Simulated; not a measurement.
Ni+, 27 electrons, occupied as [Ne] 3s1 3p6 3d10 (not the ground configuration). Method: non-relativistic Kohn-Sham, SOGGA, spin-polarised, spherical densities, point nucleus; open shells are filled with parallel spins first; computed with a radial shooting solver on a logarithmic mesh with Libxc functionals.

Local quantities along the radius. ELF = 1/(1 + alpha^2) is the electron localisation function; alpha = (tau - tau_W)/tau_unif compares the Pauli kinetic energy density with that of the uniform gas (summed over spins).

```
   r/bohr * ELF (the largest magnitude, 1, reaches the edge; | marks zero)
 0.002687 |                                                      *
 0.003526 |                                                      *
 0.004592 |                                                      *
 0.006027 |                                                      *
 0.007911 |                                                      *
  0.01038 |                                                      *
  0.01363 |                                                      *
  0.01789 |                                                      *
   0.0233 |                                                      *
  0.03058 |                                                     *
  0.04014 |                                                  *
  0.05268 |                                        *
  0.06915 |                     *
  0.09076 |               *
   0.1191 |                         *
   0.1551 |                                       *
   0.2036 |                                           *
   0.2673 |                                 *
   0.3508 |            *
   0.4605 |                 *
   0.6044 |                                   *
    0.787 |                                       *
    1.033 |                                 *
    1.356 |                   *
     1.78 |        *
    2.336 |  *
    3.066 |*
    3.993 *
    5.241 *
    6.879 *
```

On this mesh the ELF has minima near r = 0.091, 0.40 bohr, which separate the shells, and maxima near 0.20 (0.80), 0.79 (0.72).

Run time: the calculation behind this took 0.15 s on one thread (processor not recorded).
